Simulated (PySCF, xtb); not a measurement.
B(Cl)2(Et) (C₂H₅BCl₂), SMILES CCB(Cl)Cl. Other conformers were not sampled.

Harmonic wavenumbers (cm⁻¹) from GFN2-xTB in xtb at its own minimum, in rising order: 38, 156, 198, 244, 346, 358, 514, 731, 764, 950, 984, 1058, 1092, 1222, 1300, 1417, 1454, 1501, 1503, 2940, 2967, 3041, 3047, 3052.

What does PySCF with PBE-D3(BJ)/def2-SVP give at its own minimum? (An estimate is asked for; the answer gives what the named calculation found.)

31, 170, 198, 258, 366, 374, 532, 682, 900, 943, 952, 1038, 1073, 1199, 1287, 1342, 1357, 1423, 1425, 2951, 2977, 2984, 3065, 3066. Paired by order, the mean absolute difference is 34 cm⁻¹ and the zero-point energies are 44.1 and 43.7 kcal/mol.
